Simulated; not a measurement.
Species: Si. Configuration: [Ne] 3s2 3p2 (the NIST ground configuration).

Method: scalar-relativistic Kohn-Sham, AM05, spin-polarised, spherical densities, finite nucleus; open shells are filled with parallel spins first; Fermi nuclear charge, rms radius 3.1224 fm; computed with a radial shooting solver on a logarithmic mesh with Libxc functionals.

Energy parts (eV):
part                      energy
total                  -7863.070
kinetic                 7876.771
electron-nucleus      -18797.434
Hartree                 3595.083
exchange-correlation    -537.489

Orbitals (lengths in bohr, moments of r in powers of bohr; r(90%) holds 90 % of the orbital's charge):
orbital,occ.,eigenvalue (eV),<r^4>,r(90%),<1/r>,<r^2>
1s up,1,-1778.936,0.0007276,0.199,13.60,0.01676
1s down,1,-1778.780,0.0007273,0.199,13.61,0.01676
2s up,1,-138.7145,0.2795,0.898,2.574,0.3879
2s down,1,-138.5603,0.2779,0.897,2.573,0.3874
2p up,3,-95.2510,0.3010,0.905,2.458,0.3662
2p down,3,-95.0313,0.2977,0.904,2.459,0.3652
3s up,1,-11.2896,50.38,3.29,0.6269,5.438
3s down,1,-9.6008,54.46,3.34,0.6263,5.561
3p up,2,-4.5495,152.3,4.31,0.4908,8.955
3p down,0,-3.0158,234.5,4.76,0.4678,10.55

The highest occupied level is 3p up at -4.549 eV. The spin density at the nucleus is -0.1023 e/bohr^3 (1s -0.1032, 2s 0.0407, 3s -0.0398). Spin moment in Bohr magnetons: 2. For comparison, the ionisation energy in NIST's Atomic Spectra Database is 8.152 eV (measured). In exact Kohn-Sham theory the highest level is minus the ionisation energy, but local and semilocal functionals leave it too shallow, through self-interaction and a potential that decays too fast; potentials with the right tail come closer. The density falls to 0.001 e/bohr^3 at r = 4.41 bohr.

The run behind this took 0.16 s on one thread (processor not recorded).
